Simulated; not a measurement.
Ideal-gas functions of CH4AlFOSi, SMILES `[F][Al]1[O]C[SiH2]1` at 600 K and 1 bar, from a frequency run at PBE0-D4/def2-TZVP.

Molar mass 106.11 g/mol, point group Cs (symmetry number 1), electronic degeneracy 1, moments of inertia 82.613, 233.118, 306.656 u Å². Harmonic wavenumbers (cm⁻¹, unscaled): 119, 180, 180, 343, 420, 427, 530, 621, 706, 743, 835, 912, 940, 988, 1212, 1251, 1468, 2210, 2223, 3038, 3088.

Use S(trans) = R[1.5 ln M + 2.5 ln T − 1.1517]; rotational temperatures θ = 24.2544 K / I; S(rot) = R[ln(√π/σ · √(T³/θAθBθC)) + 1.5]; for each mode x = 1.438777 ν̃/T, S = R[x/(eˣ − 1) − ln(1 − e⁻ˣ)] and H = RT x/(eˣ − 1); 1 cm⁻¹ = 0.0119627 kJ/mol; R = 8.31446 J/(mol·K).

By hand: the entropy, in J/(mol·K).

Translation 181.6. Rotation: θ = 0.2936, 0.104, 0.0791 K, giving 122.1. Vibration, mode by mode: 18.77, 15.36, 15.36, 10.17, 8.60, 8.47, 6.86, 5.73, 4.86, 4.53, 3.80, 3.29, 3.12, 2.85, 1.87, 1.73, 1.14, 0.26, 0.26, 0.05, 0.04, in all 117.1. Electronic 0.0. Sum 420.8 J/(mol·K).

By hand: H − E and G − E in kJ/mol, counted from the electronic energy.

Zero-point energy ½ × 22434 × 0.0119627 = 134.2; thermal vibration 37.5; translation, rotation and pV give 4 RT = 20.0. H − E = 191.7 kJ/mol, and G − E = 191.7 − 600 × 420.8/1000 = -60.8 kJ/mol.

Vibration gives 28 % of the entropy, 18.8 J/(mol·K) of it from the mode under 150 cm⁻¹: soft modes count most, and the harmonic formula is weakest for them.

Wall-clock times of runs on this molecule (9 atoms): PBE0-D4/def2-TZVP relaxation, 11 s; PBE0-D4/def2-TZVP vibrational analysis, 55 s. They ran on 4 threads of Intel Xeon 6975P-C. The hosts were shared, so the times are rough. The program was a development build.
